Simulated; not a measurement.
The numbers below are computed, except where a source is named.
Dispersion coefficients C6 (hartree bohr^6) between ground-configuration atoms and ions, from the Casimir-Polder integral (3/pi) of alpha_A(iw) alpha_B(iw). Code: a radial shooting solver on a logarithmic mesh with Libxc functionals. Model: non-relativistic Kohn-Sham, PBE, spin-polarised, spherical densities, point nucleus; open shells are filled with parallel spins first (spin-orbit coupling, left out, can overturn this in heavy ions). Response by self-consistent Sternheimer equations with the Hartree and adiabatic LDA kernel. For heavy and open-shell atoms this level of theory can miss by tens of per cent.

| C6 | Rn2+ | Ta+ | Sr | Es+ | Mn3+ | Ra+ |
|---|---|---|---|---|---|---|
| Rn2+ | 148.3 |  |  |  |  |  |
| Ta+ | 230.1 | 419.7 |  |  |  |  |
| Sr | 500.1 | 1074 | 3187 |  |  |  |
| Es+ | 325.3 | 654.2 | 1859 | 1102 |  |  |
| Mn3+ | 25.64 | 35.61 | 69.02 | 48.41 | 5.156 |  |
| Ra+ | 426.1 | 879.5 | 2564 | 1510 | 61.75 | 2082 |

Static polarisabilities (bohr^3): Rn2+ ([Hg] 6p4) 17.07, Ta+ ([Xe] 4f14 5d3 6s1) 49.07, Sr ([Kr] 5s2) 198.3, Es+ ([Rn] 5f11 7s1) 111.5, Mn3+ ([Ar] 3d4) 2.069, Ra+ ([Rn] 7s1) 167.7. The combination rule 2 Ca Cb / ((alpha_b/alpha_a) Ca + (alpha_a/alpha_b) Cb) gives 1872 for Es+-Sr, against 1859 from the integral.

Cost: 6 timed runs behind this took 0.48 to 2.5 s of wall time each (median 2.1 s), on one thread (processor not recorded).
